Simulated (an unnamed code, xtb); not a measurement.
# Two conformers of CH2F2Si

Structure X is `FC[Si]F`, a singlet and structure Y is `FC[Si]F`, a singlet. Both are isolated molecules in the gas phase, relaxed with B3LYP/6-31G*.

X (Å):

```xyz
6

C     0.2842   -0.1182   -0.5849
F     1.0061   -0.7544   -1.6010
F    -1.2509   -0.3833    1.5759
Si   -0.5325   -1.4457    0.5644
H     0.9664    0.5388   -0.0201
H    -0.4735    0.5389   -1.0432
```

Y (Å):

```xyz
6

C     0.4957   -1.2282   -0.2955
F    -1.8264    0.1537   -0.0343
F     0.7796   -0.0742   -1.0199
Si   -1.2793   -1.2833    0.4868
H     1.2493   -1.3433    0.5055
H     0.6298   -2.1067   -0.9535
```

**Question.** Estimate which is lower in electronic energy at CCSD(T)/def2-TZVPP, and by roughly how much.

**Answer.** The CCSD(T)/def2-TZVPP calculation puts structure X lower, by 0.086 eV.

How the difference moves with the method:

| level | geometry | E(Y) − E(X) (eV) | departure from the last row (eV) | job, with rough time for the two |
| --- | --- | --- | --- | --- |
| B3LYP/6-31G* | B3LYP/6-31G* | +0.089 | +0.003 | optimisation, 29 s |
| HF/def2-TZVPP | B3LYP/6-31G* | +0.102 | +0.016 | part of the CCSD(T) run |
| MP2/def2-TZVPP | B3LYP/6-31G* | +0.086 | −0.001 | part of the CCSD(T) run |
| CCSD(T)/def2-TZVPP | B3LYP/6-31G* | +0.086 |  | single point, 2.4 min |

None of the levels shown reverses the order. The largest departure from CCSD(T)/def2-TZVPP is that of HF/def2-TZVPP, 0.016 eV. Levels run at GFN2-xTB geometries aren't shown.

With harmonic frequencies from B3LYP/6-31G* (ideal gas, rigid rotor, one conformer each, 298.15 K, 1 atm): on the last row, ΔE + ΔZPE = +0.085, ΔH = +0.085, ΔG = +0.076 eV.

The correlated steps freeze 8 core orbitals. Programs: unnamed code; the last row on 1 thread of Arm Neoverse V1 on a shared host.

Hardware: one thread of Arm Neoverse V1. The machines were shared, and the unnamed code was a development build.
